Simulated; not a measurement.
Species: C₂H₉Si₂, net charge 0, doublet state. It need not be the lowest isomer of its formula. 
Geometry from a B3LYP-D3(BJ)/def2-TZVP optimisation:
```
C
H 1 1.0942
H 1 1.0942 2 106.81
Si 1 1.8768 2 108.84 3 -117.36
H 4 1.4826 1 110.28 2 -62.11
H 4 1.4826 5 108.43 1 120.84
H 4 1.4836 5 108.38 6 117.45
Si 1 1.8842 2 108.62 3 116.99
H 8 1.4841 1 108.51 2 -178.89
H 8 1.4841 9 108.79 1 117.87
C 8 1.8435 9 109.42 10 119.49
H 11 1.0845 8 122.76 9 31.77
H 11 1.0845 12 114.42 8 -177.55
```
Charge 0, spin multiplicity 2.

Total electronic energies in hartree. Correlated levels leave the core frozen unless marked. Open shells are spin-unrestricted. No spin-orbit coupling. No relativistic terms. CBS marks a two-point X^-3 extrapolation of the correlation energy; Hartree-Fock from the larger set.

```
level                                               program  energy (Eh)
-------------------------------------------  --------------  -----------
SVWN5/def2-TZVPD                                    unnamed   -657.48039
PBE/def2-TZVPD                                      unnamed   -660.17316
BLYP-D3(BJ)/def2-TZVPD                      unnamed + dftd3          ___
PBE0-D4/def2-TZVPD                          unnamed + dftd4   -660.26385
CAM-B3LYP-D3(BJ)/def2-TZVPD                 unnamed + dftd3   -660.57526
LC-wPBE-D3(BJ)/def2-TZVPD                   unnamed + dftd3   -660.38845
PBE-QIDH/def2-TZVPD                                 unnamed          ___
MP2/6-31G*                                          unnamed   -659.16426
MP2/cc-pV(D+d)Z                                     unnamed   -659.28807
RI-MP2/cc-pV(T+d)Z                                  unnamed   -659.44777
RI-MP2/cc-pV(Q+d)Z                                  unnamed   -659.49904
RI-MP2/CBS(aug-cc-pV(T+d)Z,aug-cc-pV(Q+d)Z)         unnamed    -659.5288
SCS-MP2/6-31G                                       unnamed   -658.92776
CCSD/cc-pV(Q+d)Z                                    unnamed   -659.55970
CCSD(T)/CBS(cc-pV(T+d)Z,cc-pV(Q+d)Z)                unnamed    -659.6099
```

### Question
Some entries are withheld; supply them.

### Answer

- BLYP-D3(BJ)/def2-TZVPD, energy (Eh): -660.56002
- PBE-QIDH/def2-TZVPD, energy (Eh): -660.06753
